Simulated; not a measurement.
Charge is removed step by step from the 6d down level of neutral oganesson, starting from [Rn] 5f14 6d(up 5, down 5) 7s2 7p6. All-electron calculation, scalar-relativistic Kohn-Sham, PBE, spin-polarised, spherical densities, point nucleus. Program: a radial shooting solver on a logarithmic mesh with Libxc functionals.

removed (e)  E - E(0) (eV)  eigenvalue (eV)  E minus straight line (eV)
0                    0.000          -35.951                       0.000
0.25                 9.334          -38.782                      -1.100
0.5                 19.388          -41.707                      -1.481
0.75                30.182          -44.715                      -1.121
1                   41.737          -47.798                       0.000

Removing the whole electron costs 41.737 eV by Delta-SCF, against 35.951 eV from minus the eigenvalue at the starting occupation. Slater's transition state (half an electron removed) gives 41.707 eV. Integrating minus the eigenvalue over the occupation (Janak's theorem) gives 41.762 eV. In this scalar-relativistic scheme the density is built from large components alone, so the theorem holds only approximately. The mean slope of the eigenvalue, de/dn, is 11.8 eV per electron.

Time and hardware: 5 timed runs behind this took 0.41 s of wall time each, on one thread (processor not recorded).
